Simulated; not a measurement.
Input (CCSD(T,full)/cc-pwCVTZ):
A basis named .json is the Basis Set Exchange file of that set.

Input:
```yaml
crystal:
  periodic: [false, false, false]
  atoms:
    - {symbol: O, position_ang: [-0.00000000, -0.00000000, -1.26121009]}
    - {symbol: B, position_ang: [0.00000000, 0.00000000, 0.00000000]}
    - {symbol: O, position_ang: [0.00000000, 0.00000000, 1.26121009]}
basis:
  gaussian:
    orbitals: cc-pwCVTZ.json
magnetization: {spin_polarized: true, initial_magnetization: 1}
correlation: {method: ccsd_t, frozen_orbitals: {B: 0, O: 0}}
```

Output:

```
Functional definition: HF
integrals: 0.36 GiB planned
789 factors; integrals over basis functions are off by at most 1.3e-3 eV
mean field: 0.31 GiB planned
mean field evaluation 1: about -4745.4255 eV, gradient 2.3e1 eV
mean field evaluation 2: about -4745.4278 eV, gradient 2.3e1 eV
mean field evaluation 4: about -4748.0914 eV, gradient 3.3e0 eV
mean field evaluation 8: about -4748.3203 eV, gradient 2.2e-1 eV
mean field evaluation 16: about -4748.2687 eV, gradient 1.4e0 eV
mean field evaluation 32: about -4748.3196 eV, gradient 1.2e-1 eV
mean field evaluation 64: about -4744.6429 eV, gradient 3.1e-4 eV
mean field evaluation 96: about -4744.6429 eV, gradient 3.6e-2 eV
mean field -4748.32124164 eV, -174.4975871024 hartree, gradient 3.4e-6 eV, S^2 0.940497; 4 other end points of the search recorded, 0 dependent functions left out
reference -4748.32124164 eV, -174.4975871024 hartree; 11, 10 occupied and 118, 119 virtual orbitals, 789 factors
second order -17.85656283 eV of doubles, -0.00000000 eV of singles
coupled cluster: 1.06 GiB planned
cycle   1  -17.84157282 eV  change    1.5e-2 eV  update   1.2e-1
cycle   2  -18.39546115 eV  change   -5.5e-1 eV  update   4.6e-2
cycle   3  -18.62195050 eV  change   -2.3e-1 eV  update   3.4e-2
cycle   4  -18.60660854 eV  change    1.5e-2 eV  update   9.1e-3
cycle   5  -18.60461753 eV  change    2.0e-3 eV  update   3.4e-3
cycle   6  -18.60939975 eV  change   -4.8e-3 eV  update   1.3e-3
cycle   7  -18.60948159 eV  change   -8.2e-5 eV  update   4.9e-4
cycle   8  -18.60960425 eV  change   -1.2e-4 eV  update   1.5e-4
cycle   9  -18.60968237 eV  change   -7.8e-5 eV  update   4.0e-5
cycle  10  -18.60966655 eV  change    1.6e-5 eV  update   1.2e-5
coupled cluster: 1.07 GiB planned
perturbative correction -0.67997220 eV, -0.0249885175 hartree
Total energy: -4767.61088039 eV, -175.2064682516 hartree
```

It need not be the lowest isomer of its formula.

The determinant is spin-contaminated: <S^2> is 0.94 against 0.75 for a pure state.
